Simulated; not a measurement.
The gradient vanishes at this geometry of RhH3 (point group C2v).

```xyz
4

Rh    -0.6380    -0.0142     0.3022
H      0.7268     0.0155    -0.3444
H     -0.0940     1.4531    -0.0139
H      0.0051    -1.4545     0.0561
```
Charge 0, spin multiplicity 3.

Q: A frequency calculation with CCSD(T)/def2-TZVP with def2 ECPs, unrestricted, no frozen orbitals follows. What does it show?

A: Minimum. Vibrational wavenumbers (cm⁻¹): 195, 321, 798, 1852, 2008, 2308. At this level the state lies 33.5 kcal/mol above the end found at multiplicity 1. At this point <S²> of the reference = 2.03. Frozen orbitals beyond the core potentials: 0. Spin–orbit coupling is left out, which matters for heavy atoms.
